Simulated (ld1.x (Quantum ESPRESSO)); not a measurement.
# U (Z = 92): ultrasoft pseudisation with PBE, scalar-relativistic reference atom.

- Element: U (Z = 92)
- Generator: ld1.x (Quantum ESPRESSO) 7.5
- Type: ultrasoft
- Functional: PBE
- Relativity: scalar-relativistic
- Frozen core: [Xe] 4f14 5d10
- Valence charge: 14
- Reference configuration: 5f3 6s2 6p6 6d1 7s2 7p0
- Partial waves: 6s (bound): rcut 1.85, rcutus 2.60 bohr; 7s (bound): rcut 1.85, rcutus 2.60 bohr; 6p (bound): rcut 2.35, rcutus 2.50 bohr; 7p (bound, empty): rcut 2.35, rcutus 2.50 bohr; 6d (bound): rcut 3.30, rcutus 3.70 bohr; 6d channel at 0.15 Ry: rcut 3.30, rcutus 3.70 bohr; 5f (bound): rcut 1.55, rcutus 1.80 bohr; 5f channel at 0.35 Ry: rcut 1.55, rcutus 1.80 bohr
- Local potential: all-electron potential smoothed inside 3.10 bohr (lloc = -1)
- Core correction: a·sin(br)/r model core, default radius (core density twice the valence density)
- Augmentation charge: PSQ, radius 1.70 bohr

All-electron outer shells of the reference configuration (PBE, scalar-relativistic, ld1.x):

```csv
shell,level (eV),outermost node (bohr),outermost maximum (bohr)
5p,-207.22,0.41,0.71
5d,-98.98,0.43,0.80
6s,-47.86,0.78,1.35
6p,-23.24,0.89,1.61
7s,-4.23,1.75,3.50
5f,-3.34,0.44,1.05
6d,-2.33,1.07,2.41
7p,-1.15,2.22,4.97
```

(1) Is the overlap operator S = 1 + Σ q|β⟩⟨β| positive definite (Bessel basis up to 400 Ry)?

Results:

(1) No: its lowest eigenvalue is -0.155, in the s channel, so the generalised eigenproblem breaks down once the basis is large enough.

Its largest configuration-test error is -205 meV (5f3 6s2 6p6 6d1 7s1 7p0). Test run stopped at test 2 of 7 (negative rho).

The ghost test of this file was not conclusive. Its overlap operator is not positive definite in a basis up to 400 Ry (lowest eigenvalue s -0.15), so the file is unfit for use: the generalised eigenproblem breaks down once the basis is large enough, and its test numbers describe a broken file.

Timing: the calculation behind this needed 2.1 s of wall time on one thread (processor not recorded).
